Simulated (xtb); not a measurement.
Input for xtb:
```
$ xtb mol.xyz --gfn 2 --chrg 1 --opt vtight --json

# file mol.xyz
3

C      0.03968926     0.02777987    -0.00827798
O      1.10133858    -0.05902367    -0.02062519
H     -1.09597970     0.05170700     0.00714745
```

Question: Give the total energy at the end of the optimisation at the level GFN2-xTB (xtb).

Answer: -6.1221 Eh

Question: Give the HOMO-LUMO gap at the level GFN2-xTB.

Answer: 7.20 eV
